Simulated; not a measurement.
Program: an electronic-structure code.

Input file:

```yaml
crystal:
  periodic: [false, false, false]
  atoms:
    - { symbol: B, position_ang: [0.099516, -0.258164, 0.124149] }
    - { symbol: "N", position_ang: [-0.06102, -0.013238, 1.508593] }
    - { symbol: H, position_ang: [-0.943663, 0.010119, 1.994496] }
    - { symbol: H, position_ang: [0.738807, 0.177033, 2.094678] }
    - { symbol: O, position_ang: [1.364434, -0.237175, -0.40015] }
    - { symbol: H, position_ang: [1.342789, -0.425668, -1.342725] }
    - { symbol: O, position_ang: [-0.946268, -0.519825, -0.73225] }
    - { symbol: H, position_ang: [-1.804494, -0.531682, -0.30319] }
basis:
  gaussian: { orbitals: def2-SVP }
hamiltonian:
  xc: pbe0
  dispersion: d4
md:
  timestep: 0.5
  n_steps: 25
  ensemble: nvt_langevin
  initial_velocities: maxwell_boltzmann
  seed: 974976
  friction: 0.02
```

Launched with:

```bash
$ dft run input.yaml --threads 1 --pin off --max-ram 2048MiB --backend cpu --events-out ev --progress --plain --runs-dir out
```

Question: What does the program answer?

Answer: The input was rejected before any iteration.

```
Error: invalid value for `md.temperature`: is required — the nvt_* ensembles, npt_langevin and the maxwell_boltzmann velocity draw need a target temperature in K
```

Time and hardware: the PBE0-D4/def2-SVP dynamics run behind this (8 atoms in its input) lasted 0.03 s of wall time on one thread of Intel Xeon Platinum 8375C (Ice Lake). The host was shared, and the program was a development build.
